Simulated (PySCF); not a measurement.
PySCF input for AlBr2, SMILES [Br][Al][Br], multiplicity 2, r2SCAN/def2-TZVPD. Coordinates come from a B3LYP-D3(BJ)/def2-TZVP optimisation. The spin state was assumed, not searched. The isomer is the one that the SMILES or the coordinates give; other isomers of the formula were not compared.

```python
import numpy as np
from pyscf import gto, scf, dft, lo
from pyscf.data import radii
from pyscf.prop.polarizability import uks as pol

mol = gto.M(
    atom='''
    Al    0.00000000    0.00000000    0.97207888
    Br    0.00000000   -1.96976766   -0.18052894
    Br    0.00000000    1.96976766   -0.18052894
    ''',
    basis='def2-TZVPD',
    charge=0,
    spin=1,
    max_memory=1600,
    verbose=4,
)
mf = dft.UKS(mol, xc='r2scan').density_fit(auxbasis='def2-universal-jkfit')
mf.grids.level = 4
mf.conv_tol = 1e-10
mf.max_cycle = 100
mf.kernel()
fine, coarse = mf.grids, dft.Grids(mol).set(level=1).build(with_non0tab=True)
for _ in range(3):  # follow internal instabilities
    mf.grids = coarse
    mo, _, stable, _ = mf.stability(return_status=True, nroots=4)
    mf.grids = fine
    if stable:
        break
    mf.kernel(mf.make_rdm1(mo, mf.mo_occ))
mf.analyze()

dm = mf.make_rdm1()
dma, dmb = (dm[0], dm[1]) if dm.ndim == 3 else (dm / 2, dm / 2)
S, Zs, sl = mol.intor('int1e_ovlp'), mol.atom_charges(), mol.aoslice_by_atom()[:, 2:]
def atom_sum(d, blocks=sl):
    return np.array([d[p0:p1].sum() for p0, p1 in blocks])
pop = {'Mulliken': (atom_sum(np.diag(dma @ S)), atom_sum(np.diag(dmb @ S)))}
for name, c in (('lowdin', lo.orth_ao(mol, 'lowdin', pre_orth_ao=None)), ('meta_lowdin', lo.orth_ao(mol, 'meta_lowdin'))):
    c = S @ c
    pop[name] = (atom_sum(np.diag(c.T @ dma @ c)), atom_sum(np.diag(c.T @ dmb @ c)))

for name, (a, b) in pop.items():
    print(name, 'charges', (Zs - a - b).round(4), 'spin', (a - b).round(4))
PS, RS = (dma + dmb) @ S, (dma - dmb) @ S
mayer = np.array([[(PS[a:b, c:d] * PS[c:d, a:b].T + RS[a:b, c:d] * RS[c:d, a:b].T).sum() for c, d in sl] for a, b in sl])
c = S @ lo.orth_ao(mol, 'lowdin', pre_orth_ao=None)
wa, wb = c.T @ dma @ c, c.T @ dmb @ c
wiberg = np.array([[2 * (wa[a:b, e:f]**2 + wb[a:b, e:f]**2).sum() for e, f in sl] for a, b in sl])
for i in range(mol.natm):
    for j in range(i):
        if max(mayer[i, j], wiberg[i, j]) > 0.1:
            print(f'bond order {mol.atom_symbol(j)}{j + 1}-{mol.atom_symbol(i)}{i + 1}: Mayer {mayer[i, j]:.3f}, Wiberg (Lowdin) {wiberg[i, j]:.3f}')
# multipoles about the centre of nuclear charge
Zn = np.array([gto.charge(mol.atom_pure_symbol(i)) for i in range(mol.natm)])
O = Zn @ mol.atom_coords() / Zn.sum()
R = mol.atom_coords() - O
with mol.with_common_orig(O):
    r, rr = mol.intor('int1e_r'), mol.intor('int1e_rr').reshape(3, 3, mol.nao, mol.nao)
dip = (Zs @ R - np.einsum('xij,ij->x', r, dma + dmb)) * 2.541746473
q2 = np.einsum('a,ax,ay->xy', Zs, R, R) - np.einsum('xyij,ij->xy', rr, dma + dmb)
quad = (1.5 * q2 - 0.5 * np.trace(q2) * np.eye(3)) * 1.3450342
print('dipole / D', dip.round(4), 'traceless quadrupole (Buckingham) / D A', quad.round(4))
# charges fitted to the electrostatic potential on shells of 1.4 to 2.0 van der Waals radii
rv = radii.VDW[Zn]
leb = dft.LebedevGrid.MakeAngularGrid(50)[:, :3]
pts = np.vstack([p for s in (1.4, 1.6, 1.8, 2.0) for i in range(mol.natm) for p in [mol.atom_coord(i) + s * rv[i] * leb]
                 for p in [p[(np.linalg.norm(p[:, None] - mol.atom_coords(), axis=2) >= s * rv - 1e-6).all(1)]]])
A = 1 / np.linalg.norm(pts[:, None] - mol.atom_coords(), axis=2)
V = A @ Zs - np.hstack([np.einsum('gij,ij->g', mol.intor('int1e_grids', grids=p), dma + dmb) for p in np.array_split(pts, 40)])
n = mol.natm
esp = np.linalg.solve(np.block([[A.T @ A, np.ones((n, 1))], [np.ones((1, n)), np.zeros((1, 1))]]), np.r_[A.T @ V, mol.charge])[:n]
print('ESP charges', esp.round(4))
p = pol.Polarizability(mf)
p.max_cycle_cphf = 60
try:
    alpha = p.polarizability()
except RuntimeError as err:
    print('polarisability failed:', err)
```

Log of the run:

```
PySCF version 2.14.0

[INPUT] verbose = 4
[INPUT] num. atoms = 3
[INPUT] num. electrons = 83
[INPUT] charge = 0
[INPUT] spin (= nelec alpha-beta = 2S) = 1
[INPUT] symmetry False subgroup None
[INPUT] Mole.unit = angstrom
[INPUT] Symbol           X                Y                Z      unit          X                Y                Z       unit  Magmom
[INPUT]  1 Al     0.000000000000   0.000000000000   0.972078880000 AA    0.000000000000   0.000000000000   1.836962854674 Bohr   0.0
[INPUT]  2 Br     0.000000000000  -1.969767660000  -0.180528940000 AA    0.000000000000  -3.722321406425  -0.341150254158 Bohr   0.0
[INPUT]  3 Br     0.000000000000   1.969767660000  -0.180528940000 AA    0.000000000000   3.722321406425  -0.341150254158 Bohr   0.0

nuclear repulsion = 375.549883466991
number of shells = 53
number of NR pGTOs = 293
number of NR cGTOs = 157
basis = def2-TZVPD
ecp = {}


[settings echo left out]
init E= -5388.84525421577
  alpha nocc = 42  HOMO = -0.174418311890692  LUMO = -0.078551579206442
  beta  nocc = 41  HOMO = -0.318688595462916  LUMO = -0.174418311890687

WARN: HOMO -0.174418311890692 >= LUMO -0.174418311890687

cycle= 1 E= -5390.76554013587  delta_E= -1.92  |g|= 0.302  |ddm|= 1.38
  alpha nocc = 42  HOMO = -0.230673638876004  LUMO = -0.0808415258054112
  beta  nocc = 41  HOMO = -0.257740522483373  LUMO = -0.164244907774574
  HOMO = -0.230673638876  LUMO = -0.164244907775  gap/eV = 1.80762
cycle= 2 E= -5390.74861451193  delta_E= 0.0169  |g|= 0.265  |ddm|= 0.616
  alpha nocc = 42  HOMO = -0.206410305182811  LUMO = -0.0546180505003875
  beta  nocc = 41  HOMO = -0.289103033457127  LUMO = -0.131669211328944
  HOMO = -0.206410305183  LUMO = -0.131669211329  gap/eV = 2.03381
cycle= 3 E= -5390.78491998101  delta_E= -0.0363  |g|= 0.146  |ddm|= 0.426
  alpha nocc = 42  HOMO = -0.216616606963436  LUMO = -0.0635481465169416
  beta  nocc = 41  HOMO = -0.282334413134056  LUMO = -0.140027891785115
[...]
spin_pop of  1 Br 7pz       0.00002
spin_pop of  1 Br 3dxy     -0.00000
spin_pop of  1 Br 3dyz     -0.00001
spin_pop of  1 Br 3dz^2    -0.00001
spin_pop of  1 Br 3dxz     -0.00000
spin_pop of  1 Br 3dx2-y2   -0.00000
spin_pop of  1 Br 4dxy     -0.00009
spin_pop of  1 Br 4dyz     -0.00070
spin_pop of  1 Br 4dz^2    -0.00006
spin_pop of  1 Br 4dxz     -0.00001
spin_pop of  1 Br 4dx2-y2    0.00003
spin_pop of  1 Br 5dxy     -0.00005
spin_pop of  1 Br 5dyz     -0.00001
spin_pop of  1 Br 5dz^2     0.00001
spin_pop of  1 Br 5dxz     -0.00003
spin_pop of  1 Br 5dx2-y2   -0.00001
spin_pop of  1 Br 6dxy      0.00000
spin_pop of  1 Br 6dyz      0.00000
spin_pop of  1 Br 6dz^2     0.00001
spin_pop of  1 Br 6dxz     -0.00000
spin_pop of  1 Br 6dx2-y2    0.00001
spin_pop of  1 Br 7dxy     -0.00001
spin_pop of  1 Br 7dyz      0.00002
spin_pop of  1 Br 7dz^2    -0.00001
spin_pop of  1 Br 7dxz     -0.00001
spin_pop of  1 Br 7dx2-y2    0.00000
spin_pop of  1 Br 4f-3      0.00003
spin_pop of  1 Br 4f-2      0.00002
spin_pop of  1 Br 4f-1      0.00004
spin_pop of  1 Br 4f+0      0.00003
spin_pop of  1 Br 4f+1      0.00000
spin_pop of  1 Br 4f+2      0.00009
spin_pop of  1 Br 4f+3      0.00001
spin_pop of  2 Br 1s        0.00000
spin_pop of  2 Br 2s        0.00000
spin_pop of  2 Br 3s       -0.00001
spin_pop of  2 Br 4s        0.00163
spin_pop of  2 Br 5s        0.00035
spin_pop of  2 Br 6s        0.00043
spin_pop of  2 Br 7s        0.00028
spin_pop of  2 Br 2px      -0.00000
spin_pop of  2 Br 2py       0.00000
spin_pop of  2 Br 2pz       0.00000
spin_pop of  2 Br 3px      -0.00000
spin_pop of  2 Br 3py       0.00001
spin_pop of  2 Br 3pz       0.00001
spin_pop of  2 Br 4px      -0.00854
spin_pop of  2 Br 4py       0.03083
spin_pop of  2 Br 4pz       0.07126
spin_pop of  2 Br 5px       0.00007
spin_pop of  2 Br 5py       0.00006
spin_pop of  2 Br 5pz       0.00159
spin_pop of  2 Br 6px       0.00002
spin_pop of  2 Br 6py       0.00027
spin_pop of  2 Br 6pz      -0.00001
spin_pop of  2 Br 7px      -0.00001
spin_pop of  2 Br 7py       0.00001
spin_pop of  2 Br 7pz       0.00002
spin_pop of  2 Br 3dxy     -0.00000
spin_pop of  2 Br 3dyz     -0.00001
spin_pop of  2 Br 3dz^2    -0.00001
spin_pop of  2 Br 3dxz     -0.00000
spin_pop of  2 Br 3dx2-y2   -0.00000
spin_pop of  2 Br 4dxy     -0.00009
spin_pop of  2 Br 4dyz     -0.00070
spin_pop of  2 Br 4dz^2    -0.00006
spin_pop of  2 Br 4dxz     -0.00001
spin_pop of  2 Br 4dx2-y2    0.00003
spin_pop of  2 Br 5dxy     -0.00005
spin_pop of  2 Br 5dyz     -0.00001
spin_pop of  2 Br 5dz^2     0.00001
spin_pop of  2 Br 5dxz     -0.00003
spin_pop of  2 Br 5dx2-y2   -0.00001
spin_pop of  2 Br 6dxy      0.00000
spin_pop of  2 Br 6dyz      0.00000
spin_pop of  2 Br 6dz^2     0.00001
spin_pop of  2 Br 6dxz     -0.00000
spin_pop of  2 Br 6dx2-y2    0.00001
spin_pop of  2 Br 7dxy     -0.00001
spin_pop of  2 Br 7dyz      0.00002
spin_pop of  2 Br 7dz^2    -0.00001
spin_pop of  2 Br 7dxz     -0.00001
spin_pop of  2 Br 7dx2-y2    0.00000
spin_pop of  2 Br 4f-3      0.00003
spin_pop of  2 Br 4f-2      0.00002
spin_pop of  2 Br 4f-1      0.00004
spin_pop of  2 Br 4f+0      0.00003
spin_pop of  2 Br 4f+1      0.00000
spin_pop of  2 Br 4f+2      0.00009
spin_pop of  2 Br 4f+3      0.00001
 ** Mulliken Spin Density (per atom)  **
spin density of  0 Al =      0.80484
spin density of  1 Br =      0.09758
spin density of  2 Br =      0.09758
 ** Mulliken pop alpha/beta on meta-lowdin orthogonal AOs **
 ** Mulliken pop       alpha | beta **
pop of  0 Al 1s        0.99999 | 0.99998
pop of  0 Al 2s        0.99985 | 0.99966
pop of  0 Al 3s        0.81420 | 0.34108
pop of  0 Al 4s        0.00621 | 0.00288
pop of  0 Al 5s        0.00009 | 0.00006
pop of  0 Al 6s        0.00008 | 0.00007
pop of  0 Al 2px       0.99992 | 0.99995
pop of  0 Al 2py       0.99993 | 0.99994
pop of  0 Al 2pz       0.99993 | 0.99995
pop of  0 Al 3px       0.13312 | 0.11425
pop of  0 Al 3py       0.21579 | 0.22232
pop of  0 Al 3pz       0.42632 | 0.11271
pop of  0 Al 4px       0.00104 | 0.00079
pop of  0 Al 4py       0.00594 | 0.00555
pop of  0 Al 4pz       0.00273 | 0.00179
pop of  0 Al 5px       0.00028 | 0.00021
pop of  0 Al 5py       0.00072 | 0.00070
pop of  0 Al 5pz       0.00047 | 0.00036
pop of  0 Al 6px       0.00002 | 0.00002
pop of  0 Al 6py       0.00008 | 0.00007
pop of  0 Al 6pz       0.00003 | 0.00003
pop of  0 Al 3dxy      0.00443 | 0.00483
pop of  0 Al 3dyz      0.00366 | 0.00416
pop of  0 Al 3dz^2     0.00399 | 0.00375
pop of  0 Al 3dxz      0.00103 | 0.00231
pop of  0 Al 3dx2-y2    0.00523 | 0.00249
pop of  0 Al 4dxy      0.00000 | 0.00000
pop of  0 Al 4dyz      0.00031 | 0.00038
pop of  0 Al 4dz^2     0.00004 | 0.00002
pop of  0 Al 4dxz      0.00000 | 0.00001
pop of  0 Al 4dx2-y2    0.00017 | 0.00014
pop of  0 Al 5dxy      0.00034 | 0.00033
pop of  0 Al 5dyz      0.00059 | 0.00064
pop of  0 Al 5dz^2     0.00025 | 0.00030
pop of  0 Al 5dxz      0.00003 | 0.00006
pop of  0 Al 5dx2-y2    0.00035 | 0.00042
pop of  0 Al 4f-3      0.00033 | 0.00035
pop of  0 Al 4f-2      0.00015 | 0.00019
pop of  0 Al 4f-1      0.00028 | 0.00054
pop of  0 Al 4f+0      0.00020 | 0.00015
pop of  0 Al 4f+1      0.00001 | 0.00000
pop of  0 Al 4f+2      0.00079 | 0.00052
pop of  0 Al 4f+3      0.00041 | 0.00058
pop of  1 Br 1s        0.99998 | 0.99998
pop of  1 Br 2s        0.99965 | 0.99965
pop of  1 Br 3s        0.99954 | 0.99954
pop of  1 Br 4s        0.94631 | 0.94468
pop of  1 Br 5s        0.00113 | 0.00078
pop of  1 Br 6s        0.00133 | 0.00090
pop of  1 Br 7s        0.00063 | 0.00035
pop of  1 Br 2px       0.99999 | 0.99999
pop of  1 Br 2py       0.99999 | 0.99999
pop of  1 Br 2pz       0.99999 | 0.99999
pop of  1 Br 3px       0.99990 | 0.99990
pop of  1 Br 3py       0.99989 | 0.99988
pop of  1 Br 3pz       0.99990 | 0.99989
pop of  1 Br 4px       0.92698 | 0.93552
pop of  1 Br 4py       0.85535 | 0.82453
pop of  1 Br 4pz       0.94109 | 0.86983
pop of  1 Br 5px       0.00029 | 0.00022
pop of  1 Br 5py       0.00086 | 0.00079
pop of  1 Br 5pz       0.00201 | 0.00042
pop of  1 Br 6px       0.00022 | 0.00021
pop of  1 Br 6py       0.00056 | 0.00029
pop of  1 Br 6pz       0.00029 | 0.00030
pop of  1 Br 7px       0.00014 | 0.00014
pop of  1 Br 7py       0.00015 | 0.00013
pop of  1 Br 7pz       0.00013 | 0.00011
pop of  1 Br 3dxy      0.99993 | 0.99994
pop of  1 Br 3dyz      0.99993 | 0.99993
pop of  1 Br 3dz^2     0.99993 | 0.99994
pop of  1 Br 3dxz      0.99994 | 0.99994
pop of  1 Br 3dx2-y2    0.99993 | 0.99993
pop of  1 Br 4dxy      0.00121 | 0.00130
pop of  1 Br 4dyz      0.00246 | 0.00316
pop of  1 Br 4dz^2     0.00096 | 0.00101
pop of  1 Br 4dxz      0.00051 | 0.00052
pop of  1 Br 4dx2-y2    0.00195 | 0.00192
pop of  1 Br 5dxy      0.00011 | 0.00016
pop of  1 Br 5dyz      0.00029 | 0.00030
pop of  1 Br 5dz^2     0.00020 | 0.00019
pop of  1 Br 5dxz      0.00008 | 0.00011
pop of  1 Br 5dx2-y2    0.00020 | 0.00022
pop of  1 Br 6dxy      0.00002 | 0.00002
pop of  1 Br 6dyz      0.00008 | 0.00007
pop of  1 Br 6dz^2     0.00007 | 0.00005
pop of  1 Br 6dxz      0.00003 | 0.00003
pop of  1 Br 6dx2-y2    0.00007 | 0.00006
pop of  1 Br 7dxy      0.00005 | 0.00006
pop of  1 Br 7dyz      0.00006 | 0.00005
pop of  1 Br 7dz^2     0.00005 | 0.00006
pop of  1 Br 7dxz      0.00002 | 0.00003
pop of  1 Br 7dx2-y2    0.00002 | 0.00002
pop of  1 Br 4f-3      0.00014 | 0.00011
pop of  1 Br 4f-2      0.00010 | 0.00008
pop of  1 Br 4f-1      0.00018 | 0.00014
pop of  1 Br 4f+0      0.00012 | 0.00009
pop of  1 Br 4f+1      0.00000 | 0.00000
pop of  1 Br 4f+2      0.00030 | 0.00021
pop of  1 Br 4f+3      0.00009 | 0.00008
pop of  2 Br 1s        0.99998 | 0.99998
pop of  2 Br 2s        0.99965 | 0.99965
pop of  2 Br 3s        0.99954 | 0.99954
pop of  2 Br 4s        0.94631 | 0.94468
pop of  2 Br 5s        0.00113 | 0.00078
pop of  2 Br 6s        0.00133 | 0.00090
pop of  2 Br 7s        0.00063 | 0.00035
pop of  2 Br 2px       0.99999 | 0.99999
pop of  2 Br 2py       0.99999 | 0.99999
pop of  2 Br 2pz       0.99999 | 0.99999
pop of  2 Br 3px       0.99990 | 0.99990
pop of  2 Br 3py       0.99989 | 0.99988
pop of  2 Br 3pz       0.99990 | 0.99989
pop of  2 Br 4px       0.92698 | 0.93552
pop of  2 Br 4py       0.85535 | 0.82453
pop of  2 Br 4pz       0.94109 | 0.86983
pop of  2 Br 5px       0.00029 | 0.00022
pop of  2 Br 5py       0.00086 | 0.00079
pop of  2 Br 5pz       0.00201 | 0.00042
pop of  2 Br 6px       0.00022 | 0.00021
pop of  2 Br 6py       0.00056 | 0.00029
pop of  2 Br 6pz       0.00029 | 0.00030
pop of  2 Br 7px       0.00014 | 0.00014
pop of  2 Br 7py       0.00015 | 0.00013
pop of  2 Br 7pz       0.00013 | 0.00011
pop of  2 Br 3dxy      0.99993 | 0.99994
pop of  2 Br 3dyz      0.99993 | 0.99993
pop of  2 Br 3dz^2     0.99993 | 0.99994
pop of  2 Br 3dxz      0.99994 | 0.99994
pop of  2 Br 3dx2-y2    0.99993 | 0.99993
pop of  2 Br 4dxy      0.00121 | 0.00130
pop of  2 Br 4dyz      0.00246 | 0.00316
pop of  2 Br 4dz^2     0.00096 | 0.00101
pop of  2 Br 4dxz      0.00051 | 0.00052
pop of  2 Br 4dx2-y2    0.00195 | 0.00192
pop of  2 Br 5dxy      0.00011 | 0.00016
pop of  2 Br 5dyz      0.00029 | 0.00030
pop of  2 Br 5dz^2     0.00020 | 0.00019
pop of  2 Br 5dxz      0.00008 | 0.00011
pop of  2 Br 5dx2-y2    0.00020 | 0.00022
pop of  2 Br 6dxy      0.00002 | 0.00002
pop of  2 Br 6dyz      0.00008 | 0.00007
pop of  2 Br 6dz^2     0.00007 | 0.00005
pop of  2 Br 6dxz      0.00003 | 0.00003
pop of  2 Br 6dx2-y2    0.00007 | 0.00006
pop of  2 Br 7dxy      0.00005 | 0.00006
pop of  2 Br 7dyz      0.00006 | 0.00005
pop of  2 Br 7dz^2     0.00005 | 0.00006
pop of  2 Br 7dxz      0.00002 | 0.00003
pop of  2 Br 7dx2-y2    0.00002 | 0.00002
pop of  2 Br 4f-3      0.00014 | 0.00011
pop of  2 Br 4f-2      0.00010 | 0.00008
pop of  2 Br 4f-1      0.00018 | 0.00014
pop of  2 Br 4f+0      0.00012 | 0.00009
pop of  2 Br 4f+1      0.00000 | 0.00000
pop of  2 Br 4f+2      0.00030 | 0.00021
pop of  2 Br 4f+3      0.00009 | 0.00008
In total            42.00000 | 41.00000
 [note: PySCF takes these on meta-Lowdin orbitals]
 ** Mulliken atomic charges   ( Nelec_alpha | Nelec_beta ) **
charge of  0Al =      0.54616  (     6.62934      5.82450 )
charge of  1Br =     -0.27308  (    17.68533     17.58775 )
charge of  2Br =     -0.27308  (    17.68533     17.58775 )
Dipole moment(X, Y, Z, Debye):  0.00000,  0.00000,  1.38116
Mulliken charges [ 0.4156 -0.2078 -0.2078] spin [0.8365 0.0817 0.0817]
lowdin charges [-0.2788  0.1394  0.1394] spin [0.6627 0.1687 0.1687]
meta_lowdin charges [ 0.5462 -0.2731 -0.2731] spin [0.8048 0.0976 0.0976]
bond order Al1-Br2: Mayer 1.147, Wiberg (Lowdin) 2.243
bond order Al1-Br3: Mayer 1.147, Wiberg (Lowdin) 2.243
bond order Br2-Br3: Mayer 0.048, Wiberg (Lowdin) 0.325
dipole / D [0.     0.     1.3812] traceless quadrupole (Buckingham) / D A [[ 3.0966  0.     -0.    ]
 [ 0.     -5.436  -0.    ]
 [-0.     -0.      2.3394]]
ESP charges [ 0.3082 -0.1541 -0.1541]
Isotropic polarizability 78.3955650341
Polarizability anisotropy 32.4105501799
```

Self-consistency was reached.
